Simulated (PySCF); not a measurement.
C2H6Zn, charge +1, doublet, at a GFN2-xTB geometry (such geometries of metal compounds can be far from the true shape) (a state made from the parent by changing its charge; the spin is typed, not shown lowest).

Here is a job for PySCF.
```python
from pyscf import gto, scf, dft

mol = gto.Mole()
mol.atom = '''
    Zn    0.000000    0.000000   -0.000000
    C     1.606730    0.230839   -1.292006
    H     2.248599   -0.630242   -1.126148
    H     2.080405    1.168535   -1.013931
    H     1.183561    0.253699   -2.292692
    C    -1.606730   -0.230839    1.292006
    H    -2.080405   -1.168535    1.013931
    H    -2.248599    0.630242    1.126148
    H    -1.183561   -0.253699    2.292692
'''
mol.basis = '6-31g**'
mol.charge = 1
mol.spin = 1
mol.verbose = 4
mol.build()

mf = dft.UKS(mol)
mf.xc = 'mn15'
mf = mf.density_fit(auxbasis='def2-universal-jkfit')
mf.kernel()
mf.analyze()
```

Q: What is the computed HOMO energy (DF-MN15/6-31G** (PySCF))?

A: -14.26 eV

Q: Predict the <S^2> from DF-MN15/6-31G**.

A: 0.772

Q: Estimate the number of basis functions that DF-MN15/6-31G** returns for this input.

A: 92

Q: Give the nuclear repulsion energy at the level DF-MN15/6-31G**.

A: 157.5697 Eh

Q: Predict the total energy from DF-MN15/6-31G**.

A: -1858.715097 Ha

These values belong to the state on which the SCF converged, which isn't shown to be the lowest.
